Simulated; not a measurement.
Reactions of CH6S2Si (`C[SiH](S)S`).

Isolated molecules relaxed with PBE0-D4/def2-TZVP; ΔE leaves out vibrations. CBS: MP2 limit from def2 TZ/QZ plus the TZ coupled-cluster correction, frozen cores. This one scheme is used for every species. Functionals use def2-TZVPP. For Ga, Se outer-core shells are correlated without core-valence functions, which leaves a few kJ/mol of doubt a bond. Scalar relativity is left out up to krypton. One conformer a species, not always the lowest.

```tsv
reaction	CCSD(T)/CBS(def2) (kcal/mol)
`C[SiH](S)S` + H₂Se → `C[SiH](S)[SeH]` + H₂S	?
`C[SiH](S)S` + HCl → `C[SiH](S)Cl` + H₂S	-9.1
`C[SiH](S)S` + `C[CH2][Ga]([F])[F]` → `C[Si](C)(S)S` + `[CH3][Ga]([F])[F]`	-14.4
`C[SiH](S)S` + H–F → `F[SiH](S)S` + CH₄	?
`C[SiH](S)S` + `C[Si]Cl` → `CC[Si]Cl` + `S[SiH2]S`	?
`C[SiH](S)S` + H₂ → `S[SiH2]S` + CH₄	-3.1
`C[SiH](S)S` → H₂S + `C[Si]S`	56.1
`C[SiH](S)S` + `O=CO` → `S[SiH2]S` + `COC=O`	22.9
`C[SiH](S)S` → `[SiH3]SCS`	42.5
`C[SiH](S)S` → `SC[SiH2]S`	29.4
```

(1) Fill in the missing values. (Estimate.)

Largest T1 diagnostic: 0.016, for `O=CO`.

Results:

(1) The calculation gave: `C[SiH](S)S` + H₂Se → `C[SiH](S)[SeH]` + H₂S: -0.6 kcal/mol; `C[SiH](S)S` + H–F → `F[SiH](S)S` + CH₄: -32.0 kcal/mol; `C[SiH](S)S` + `C[Si]Cl` → `CC[Si]Cl` + `S[SiH2]S`: +15.8 kcal/mol.

Wall-clock times of runs on species here (2 to 13 atoms): PBE0-D4/def2-TZVPP single point (21 runs), 0.05 to 7 s each; PBE0-D4/def2-TZVP vibrational analysis (20 runs), 0.15 s to 4 min each. They ran on 2 to 4 threads of various AMD EPYC and Arm Neoverse processors (where recorded). Some hosts were shared, and the program was a development build.
